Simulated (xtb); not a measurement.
CH2NO (SMILES N[C]=O), doublet, geometry from GFN2-xTB.

Input for xtb:
```
$ xtb coord --gfn 1 --uhf 1 --json

# file coord
$coord
     -0.4958545353       2.2826382828      -0.0264671828  o
     -0.7836235224       0.0317455281       0.0011620871  c
      0.8217596885      -1.8779625228       0.0209597461  n
      0.1795458082      -3.6659434685       0.0437217052  h
      2.7367137703      -1.6398982460       0.0143249933  h
$end
```

What does this run give for the total energy, dipole moment?


- total energy: -11.0174 Eh
- dipole moment: 4.85 D
